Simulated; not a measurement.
A set of 12 reactions (ligand exchange), with CCSD(T)/CBS values in kJ/mol:

```json
{"reaction": "`CCC[SiH2]Cl` + `C[SiH2]N` → `C[SiH2]N[SiH2]Cl` + `CCC`", "ΔE": "-76.3"}
{"reaction": "`FB(F)[SiH3]` + `[SiH3][NH][AlH][Cl]` → `[SiH3][N]([SiH3])[AlH][Cl]` + `FBF`", "ΔE": "-82.1"}
{"reaction": "`O[SiH2]I` + `S[SiH](Cl)Cl` → `O[SiH2]S[SiH](Cl)Cl` + HI", "ΔE": "13.6"}
{"reaction": "`FC([SiH3])(Cl)Br` + `CO[SiH](O)F` → `CO[SiH](F)O[SiH3]` + `FC(Cl)Br`", "ΔE": "-116.2"}
{"reaction": "`[F][Al]([F])[Br]` + HCl → `[F][Al]([F])[Cl]` + HBr", "ΔE": "0.6"}
{"reaction": "`[AlH2][CH2]Cl` + `N[SiH2][SiH3]` → `[AlH2][NH][SiH2][SiH3]` + `CCl`", "ΔE": "-120.9"}
{"reaction": "`[CH3][Zn][F]` + `C[Si](C)(C)O` → `[CH3][Zn][O][Si](C)(C)C` + H–F", "ΔE": "12.3"}
{"reaction": "`[CH3][Al]([CH3])[BH][SiH3]` + `FC1NCO1` → `FC1OCN1[SiH3]` + `[BH2][Al]([CH3])[CH3]`", "ΔE": "-52.1"}
{"reaction": "`[CH3][GeH2][SiH2]P` + H–F → `[CH3][GeH2][F]` + `[SiH3]P`", "ΔE": "-39.7"}
{"reaction": "`FC([SiH3])(Cl)Br` + `[OH][GeH]([F])[SH]` → `[OH][GeH]([F])[S][SiH3]` + `FC(Cl)Br`", "ΔE": "-74.9"}
{"reaction": "`PN1C[SiH2]1` + `CCN[SiH3]` → `CCN([SiH3])P` + `C1N[SiH2]1`", "ΔE": "5.7"}
{"reaction": "`C[Si](F)(F)[SiH3]` + HBr → `F[Si](F)([SiH3])Br` + CH₄", "ΔE": "-97.6"}
```

Gas-phase electronic energies from the program, PBE0-D4/def2-TZVP geometries. CCSD(T)/CBS adds triple-zeta CCSD(T) − MP2 to the extrapolated MP2 energy (def2 sets, frozen cores). This one scheme is used for every species. DFT in def2-TZVPP. B3LYP here is the variant with VWN-RPA as its local correlation; programs differ in this. def2 core potentials past Kr. For Br, Ge, I outer-core shells are correlated without core-valence functions, which leaves a few kJ/mol of doubt a bond. Scalar relativity is left out up to krypton. One conformer a species, not always the lowest.

(1) Give the mean, mean absolute and largest difference (level minus CCSD(T)/CBS, kJ/mol) for: PBE-D4, r2SCAN-D4, PBE0-D4, B3LYP-D4, ωB97M-V, B2PLYP, r2SCAN, PBE0, HF/def2-TZVPP, MP2/def2-TZVPP, CCSD/def2-TZVPP, HF/def2-QZVPP, SCS-MP2/def2-QZVPP, HF/CBS(def2). (An estimate is asked.)

The largest T1 diagnostic in the set is 0.016, for `[CH3][Zn][F]` (customary mark 0.02).

CCSD(T)/CBS is a level of theory with its own doubt, and the functionals carry their triple-zeta basis error, so these figures describe this set and don't rank the functionals.

Results:

(1) Computed: 
| level | mean | mean absolute | largest |
| --- | --- | --- | --- |
| PBE-D4 | 6.6 | 7.5 | 18.9 |
| r2SCAN-D4 | 1.1 | 3.8 | 9.6 |
| PBE0-D4 | 3.8 | 5.0 | 13.0 |
| B3LYP-D4 | -0.5 | 3.4 | -9.3 |
| ωB97M-V | -0.1 | 3.1 | -12.1 |
| B2PLYP | -0.8 | 4.9 | -17.9 |
| r2SCAN | 1.7 | 4.3 | 11.7 |
| PBE0 | 5.3 | 6.4 | 17.9 |
| HF/def2-TZVPP | -6.1 | 13.9 | -43.4 |
| MP2/def2-TZVPP | -3.6 | 3.6 | -9.5 |
| CCSD/def2-TZVPP | -1.4 | 3.1 | -9.1 |
| HF/def2-QZVPP | -6.7 | 14.9 | -46.2 |
| SCS-MP2/def2-QZVPP | -3.9 | 4.9 | -13.9 |
| HF/CBS(def2) | -6.8 | 15.0 | -46.6 |

Wall-clock times of runs on species here (2 to 19 atoms): PBE-D4/def2-TZVPP single point (44 runs), 0.2 to 17 s each on 2 to 4 threads, plus one NVIDIA H100 GPU for 5 of the runs; B3LYP-D4/def2-TZVPP single point (44 runs), 0.25 to 34 s each on 2 to 4 threads, plus one NVIDIA H100 GPU for 5 of the runs; B97M-V/def2-TZVPP single point (34 runs), 0.45 to 24 s each on 2 to 4 threads, plus one NVIDIA H100 GPU for 2 of the runs; CCSD(T)/def2-QZVPP single point (10 runs), 0.75 to 46 s each on 2 to 4 threads, plus one NVIDIA H100 GPU for 2 of the runs; PBE0-D4/def2-TZVP relaxation (44 runs), 0.65 s to 2.5 min each on 2 to 4 threads, plus one NVIDIA H100 GPU for 6 of the runs; PBE0-D4/def2-TZVP vibrational analysis (32 runs), 1.2 s to 5 min each on 2 to 4 threads, plus one NVIDIA H100 GPU for 2 of the runs. They ran on various AMD EPYC, Arm Neoverse and Intel Xeon processors (where recorded). Some hosts and some GPUs were shared, and the program was a development build.
